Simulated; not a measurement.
The same path of ClGaH2O + H4Si (10 atoms, charge 0, multiplicity 1) was run twice with different band settings. Lost on the way: Si6–H10. Made: Ga1–Si6, O2–H10.

Method: RKS PBE0-D4/def2-SVP.

Relaxed end points:

```xyz
10
Properties=species:S:1:pos:R:3
Ga 0.135 -0.352 0.324
O -0.460 -1.046 1.848
H -1.405 -0.931 1.991
H 1.574 -0.591 -0.188
Cl -1.409 0.530 -0.924
Si 0.112 2.970 1.076
H 0.887 3.840 2.007
H 0.180 3.489 -0.316
H -1.290 2.814 1.548
H 0.782 1.615 1.109
```

```xyz
10
Properties=species:S:1:pos:R:3
Ga 0.184 0.597 0.004
O 0.025 -0.375 1.919
H -0.844 -0.791 1.769
H 1.346 -0.214 -0.657
Cl -1.819 -0.275 -0.433
Si 0.087 2.910 0.665
H 0.751 3.074 2.004
H 0.791 3.819 -0.292
H -1.327 3.379 0.816
H -0.087 0.214 2.678
```

Common settings: movable images 7; climbing image yes; spring 5.0 eV/Å²; optimiser quadratic models (default); force threshold 0.05 eV/Å; iteration limit 60; end points relaxed.

| run | start path |
| --- | --- |
| 1 | through a guess of the saddle point |
| 2 | straight line |

Q: What does each run give, and how far can it be trusted?

A: Run 1: converged after 14 iterations, highest image 1.221 eV above the first end. A vibrational analysis at the climbing image gives one clearly imaginary mode, 1308i cm⁻¹: a first-order saddle point.
Run 2: converged after 14 iterations, highest image 1.219 eV above the first end. Another band between the same ends (7 images) ends at a top of the same energy, where a vibrational analysis finds 1 clearly imaginary mode.
The orbitals stay closed-shell, which can raise the energy where a bond breaks towards radicals; this wasn't checked here.

Wall time of the runs: PBE0-D4/def2-SVP relaxation (2 runs, 10 atoms), 14 to 31 s each; PBE0-D4/def2-SVP vibrational analysis, 43 s; PBE0-D4/def2-SVP path search (2 runs, 10 atoms), 1.7 min each. They ran on 4 threads of Intel Xeon 6975P-C (Granite Rapids). Launch command: `dft run input.yaml --threads 4 --pin off --max-ram 5120MiB --backend cpu --events-out ev --progress --plain --runs-dir out`. Each time covers all that its run computed. The hosts were shared, and the program was a development build.
